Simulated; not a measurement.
All-electron atom: Nb3+ in [Ar] 3d10 4s2 4p5 4d2 5d1 (not the ground configuration). Calculated with a radial shooting solver on a logarithmic mesh with Libxc functionals: scalar-relativistic Kohn-Sham, TASK exchange with Perdew-Wang LDA correlation, spin-polarised, spherical densities, finite nucleus; open shells are filled with parallel spins first (spin-orbit coupling, left out, can overturn this in heavy ions); meta-GGA in the generalised Kohn-Sham scheme; Fermi nuclear charge, rms radius 4.324 fm.

X-ray form factor f0, the Fourier transform of the density (f0(0) = 38):

sin(theta)/lambda (1/angstrom)  f0 (electrons)
0.05                                    37.281
0.1                                     35.642
0.15                                    33.778
0.2                                     31.837
0.25                                    29.803
0.3                                     27.774
0.4                                     24.185
0.5                                     21.387
0.6                                     19.165
0.8                                     15.519
1                                       12.422
1.25                                     9.443
1.5                                      7.523
2                                        5.674

Run time: the run behind this took 0.26 s of wall time on one thread (processor not recorded).
